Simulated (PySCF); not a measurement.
Excitations are Tamm–Dancoff values on a coarser integration grid.

## ortho-As2B10H10 (charge 0, multiplicity 1)

Calculation: ωB97X-D3(BJ)/def2-SVPD // PBE0-D3(BJ)/def2-SVP in PySCF.

```yaml
HOMO: -10.84 eV
dipole_moment: 0.844 e·Å
LUMO: -0.17 eV
HOMO–LUMO gap: 10.68 eV
S1 excitation (TDA): 5.96 eV
S1 oscillator strength: 0.002
T1 excitation (TDA): 5.33 eV
S1–T1 gap (TDA): 0.63 eV
vertical ionisation energy (Delta-SCF): 10.68 eV
vertical electron affinity (Delta-SCF): 0.48 eV
total_energy: -4725.9267 Ha
cost: roughly 60 core-minutes
```

Bonds (Å): As1–As2 2.499, As1–B5 2.226, As1–B6 2.226, As1–B7 2.112, As1–B12 2.112, As2–B5 2.226, As2–B6 2.226, As2–B10 2.112, As2–B11 2.112, B3–B4 1.785, B3–B7 1.771, B3–B8 1.774, B3–B9 1.785, B3–B12 1.771, B3–H13 1.200, B4–B6 1.756, B4–B7 1.770, B4–B8 1.785, B4–B11 1.770, B4–H14 1.200, B5–B9 1.756, B5–B10 1.839, B5–B12 1.839, B5–H15 1.200, B6–B7 1.839, B6–B11 1.839, B6–H16 1.200, B7–B12 1.859, B7–H17 1.201, B8–B9 1.785, B8–B10 1.771, B8–B11 1.771, B8–H18 1.200, B9–B10 1.770, B9–B12 1.770, B9–H19 1.200, B10–B11 1.859, B10–H20 1.201, B11–H21 1.201, B12–H22 1.201. Bond angles (°): As2–As1–B5 55.9, As2–As1–B6 55.9, As2–As1–B7 95.9, As2–As1–B12 95.9, B5–As1–B6 89.2, B5–As1–B7 88.6, B5–As1–B12 50.1, B6–As1–B7 50.1, B6–As1–B12 88.6, B7–As1–B12 52.2, As1–As2–B5 55.9, As1–As2–B6 55.9, As1–As2–B10 95.9, As1–As2–B11 95.9, B5–As2–B6 89.2, B5–As2–B10 50.1, B5–As2–B11 88.6, B6–As2–B10 88.6, B6–As2–B11 50.1, B10–As2–B11 52.2, B4–B3–B7 59.7, B4–B3–B8 60.2, B4–B3–B9 108.5, B4–B3–B12 110.3, B4–B3–H13 121.7, B7–B3–B8 109.1, B7–B3–B9 110.3, B7–B3–B12 63.3, B7–B3–H13 119.2, B8–B3–B9 60.2, B8–B3–B12 109.1, B8–B3–H13 122.4, B9–B3–B12 59.7, B9–B3–H13 121.7, B12–B3–H13 119.2, B3–B4–B6 111.1, B3–B4–B7 59.8, B3–B4–B8 59.6, B3–B4–B11 108.7, B3–B4–H14 122.7, B6–B4–B7 62.9, B6–B4–B8 111.1, B6–B4–B11 62.9, B6–B4–H14 117.0, B7–B4–B8 108.7, B7–B4–B11 112.0, B7–B4–H14 119.7, B8–B4–B11 59.8, B8–B4–H14 122.7, B11–B4–H14 119.7, As1–B5–As2 68.3, As1–B5–B9 113.0, As1–B5–B10 115.0, As1–B5–B12 61.7, As1–B5–H15 111.8, As2–B5–B9 113.0, As2–B5–B10 61.7, As2–B5–B12 115.0, As2–B5–H15 111.8, B9–B5–B10 58.9, B9–B5–B12 58.9, B9–B5–H15 125.2, B10–B5–B12 105.9, B10–B5–H15 123.5, B12–B5–H15 123.5, As1–B6–As2 68.3, As1–B6–B4 113.0, As1–B6–B7 61.7, As1–B6–B11 115.0, As1–B6–H16 111.8, As2–B6–B4 113.0, As2–B6–B7 115.0, As2–B6–B11 61.7, As2–B6–H16 111.8, B4–B6–B7 58.9, B4–B6–B11 58.9, B4–B6–H16 125.2, B7–B6–B11 105.9, B7–B6–H16 123.5, B11–B6–H16 123.5, As1–B7–B3 115.9, As1–B7–B4 117.9, As1–B7–B6 68.2, As1–B7–B12 63.9, As1–B7–H17 108.8, B3–B7–B4 60.5, B3–B7–B6 107.9, B3–B7–B12 58.3, B3–B7–H17 123.8, B4–B7–B6 58.2, B4–B7–B12 107.0, B4–B7–H17 123.1, B6–B7–B12 110.2, B6–B7–H17 119.6, B12–B7–H17 122.1, B3–B8–B4 60.2, B3–B8–B9 60.2, B3–B8–B10 109.1, B3–B8–B11 109.1, B3–B8–H18 122.4, B4–B8–B9 108.5, B4–B8–B10 110.3, B4–B8–B11 59.7, B4–B8–H18 121.7, B9–B8–B10 59.7, B9–B8–B11 110.3, B9–B8–H18 121.7, B10–B8–B11 63.3, B10–B8–H18 119.2, B11–B8–H18 119.2, B3–B9–B5 111.1, B3–B9–B8 59.6, B3–B9–B10 108.7, B3–B9–B12 59.8, B3–B9–H19 122.7, B5–B9–B8 111.1, B5–B9–B10 62.9, B5–B9–B12 62.9, B5–B9–H19 117.0, B8–B9–B10 59.8, B8–B9–B12 108.7, B8–B9–H19 122.7, B10–B9–B12 112.0, B10–B9–H19 119.7, B12–B9–H19 119.7, As2–B10–B5 68.2, As2–B10–B8 115.9, As2–B10–B9 117.9, As2–B10–B11 63.9, As2–B10–H20 108.8, B5–B10–B8 107.9, B5–B10–B9 58.2, B5–B10–B11 110.2, B5–B10–H20 119.6, B8–B10–B9 60.5, B8–B10–B11 58.3, B8–B10–H20 123.8, B9–B10–B11 107.0, B9–B10–H20 123.1, B11–B10–H20 122.1, As2–B11–B4 117.9, As2–B11–B6 68.2, As2–B11–B8 115.9, As2–B11–B10 63.9, As2–B11–H21 108.8, B4–B11–B6 58.2, B4–B11–B8 60.5, B4–B11–B10 107.0, B4–B11–H21 123.1, B6–B11–B8 107.9, B6–B11–B10 110.2, B6–B11–H21 119.6, B8–B11–B10 58.3, B8–B11–H21 123.8, B10–B11–H21 122.1, As1–B12–B3 115.9, As1–B12–B5 68.2, As1–B12–B7 63.9, As1–B12–B9 117.9, As1–B12–H22 108.8, B3–B12–B5 107.9, B3–B12–B7 58.3, B3–B12–B9 60.5, B3–B12–H22 123.8, B5–B12–B7 110.2, B5–B12–B9 58.2, B5–B12–H22 119.6, B7–B12–B9 107.0, B7–B12–H22 122.1, B9–B12–H22 123.1.
Charge 0, spin multiplicity 1.
